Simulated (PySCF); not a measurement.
PySCF was given this input:
```python
from pyscf import gto, scf

mol = gto.M(
    atom='''
Sb   -0.00000000    0.00000000   -0.00000000
Cl    1.96949773   -0.36395964   -1.23270781
Cl    1.00843566   -1.01938883    1.91215478
Cl   -1.00843566    1.01938883   -1.91215478
Cl   -1.69224415   -1.63303023    0.02187406
Cl   -0.27725357    1.99698987    1.21083376
''',
    basis='sto-3g',
    verbose=4,
)

mf = scf.RHF(mol)
mf.kernel()
```

### Question
What does this run give for the dipole moment, nuclear repulsion energy, total energy, HOMO-LUMO gap, HOMO energy, number of basis functions?

### Answer

dipole moment: 0.00 D
nuclear repulsion energy: 1387.4476 Eh
total energy: -8524.4337 Eh
HOMO-LUMO gap: 12.96 eV
HOMO energy: -10.80 eV
number of basis functions: 72
